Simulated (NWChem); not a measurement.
System: AlNH3F3; SMILES of its parts N.[F][Al]([F])[F]

Here is an NWChem input.

```
start job
memory heap 200 mb stack 900 mb global 1100 mb
geometry units angstroms noautosym nocenter noautoz
  Al     0.000000     0.000000     0.273042
  F     -0.381212     1.611466     0.570667
  F      1.586177    -0.475593     0.570667
  F     -1.204964    -1.135873     0.570667
  N      0.000000     0.000000    -1.747497
  H     -0.702624    -0.659324    -2.111923
  H      0.922304    -0.278828    -2.111923
  H     -0.219680     0.938152    -2.111923
end
basis spherical
  Al library def2-svpd
  F library def2-svpd
  N library def2-svpd
  H library def2-svpd
end
dft
  xc b3lyp
  iterations 150
end
property
  response 1 0.0773
end
task dft property
```

All runs use the structure optimised with PBE-D3(BJ)/def2-SVP.

Field at 589 nm.

**Question.** Give the results of this calculation. (B3LYP/def2-SVPD.) Quantities: isotropic polarisability (bohr³); anisotropy (bohr³).

**Answer.** 
- isotropic polarisability (bohr³) = 33.2
- anisotropy (bohr³) = 2.4
